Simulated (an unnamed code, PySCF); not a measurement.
Energy difference R1 + R2 → P1, each structure at its B3LYP-D3(BJ)/def2-TZVP stationary point, reached from a drawn start (curvature not checked).
R1: H2O (SMILES O), charge 0, multiplicity 1.
R2, ClCuH4O2 (SMILES O.O.[Cl][Cu]) (charge 0, multiplicity 1, Z-matrix in Å and degrees):
```
O
H 1 0.9636
H 1 0.9735 2 105.73
H 1 1.8175 2 122.18 3 -121.23
O 4 0.9876 1 150.47 2 113.84
H 5 0.9641 4 107.99 1 123.56
Cu 5 1.9728 6 118.06 4 106.32
Cl 7 2.1047 5 155.62 6 -114.57
```
P1, ClCuH6O3 (SMILES O.O.O.[Cl][Cu]) (charge 0, multiplicity 1):
```xyz
11

Cl    -3.462     0.602     0.172
Cu    -1.592    -0.305    -0.087
O      0.217    -0.972    -0.278
H      0.648    -0.828     0.593
H      0.648    -0.390    -0.940
O      0.821    -0.353     2.319
H      0.030     0.150     2.550
H      0.920    -1.023     3.006
O      0.821     0.925    -2.156
H      0.919     0.719    -3.092
H      0.030     1.475    -2.086
```

P less R. No zero-point or thermal terms; no spin–orbit coupling. One arrangement of each flexible species, with no search for the lowest. No counterpoise correction.

Correlated levels freeze the cores.

Programs: unnamed code; PySCF for the D3/D4 terms. No computed number here is a measurement.

Total energies in hartree:

```csv
structure,PBE/def2-TZVPPD,B3LYP-D3(BJ)/def2-TZVPPD,CCSD(T)/def2-SVPD
R1,-76.383563,-76.470022,-76.202134
R2,-2253.171900,-2253.843015,-2251.034665
P1,-2329.571493,-2330.328849,-2327.251751
```

### Question
Work out the reaction energy at each level in meV (1 hartree = 27211.38625 meV), and say how far PBE/def2-TZVPPD lies from CCSD(T)/def2-SVPD.

### Answer
- PBE/def2-TZVPPD: (-2329.571493) − (-76.383563) − (-2253.171900) = -0.016030 hartree = -436.2 meV
- B3LYP-D3(BJ)/def2-TZVPPD: (-2330.328849) − (-76.470022) − (-2253.843015) = -0.015812 hartree = -430.3 meV
- CCSD(T)/def2-SVPD: (-2327.251751) − (-76.202134) − (-2251.034665) = -0.014952 hartree = -406.9 meV
PBE/def2-TZVPPD less CCSD(T)/def2-SVPD: -29.3 meV. CCSD(T)/def2-SVPD is the level counted from, the highest shown, and no exact or measured value.
